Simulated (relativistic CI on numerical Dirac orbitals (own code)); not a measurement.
Method of calculation: Dirac-Coulomb-Breit CI, KLI orbitals optimised for each configuration, model QED, unscaled Slater integrals (own radial code, finite nucleus).

The strongest absorption lines from the ground level of an ion, among the configurations computed and to levels below about 1300 eV (vacuum wavelength in nm, gf): 1.1416 (0.56), 1.1458 (0.36), 1.1491 (0.14), 1.1582 (0.067), 1.1584 (0.056), 1.1620 (0.11), 2.8519 (2.3), 10.455 (0.32).

Question: Which ion is it?
A. Fl51+
B. Sg45+
C. Og57+
D. Fl53+

Answer: D. Fl53+ has 61 electrons and the ground level 4d10.4f14.5s 2S_1/2; the strongest line goes to 4d10.4f14.5p 2P°_3/2. The pattern of lines fixes the number of electrons, and along that sequence the line energies rise steadily with the charge (about as its square where n changes within one kind of shell, about linearly where n is kept but much faster in heavy ions where fine structure, which grows about as Z⁴, sets the gap, and irregularly where shells cross), which fixes Z. Configurations outside the model, such as inner-shell arrays, can give stronger lines. At this charge energies of transitions that change n are usually good to better than 1 %, and those within a shell (Δn = 0) to a few per cent.

LS names give the leading component of a level, which can be under half, so a name can repeat, a term be missing and a line seem to break the LS rules.

The run behind this took 2.5 s on one thread (processor not recorded).
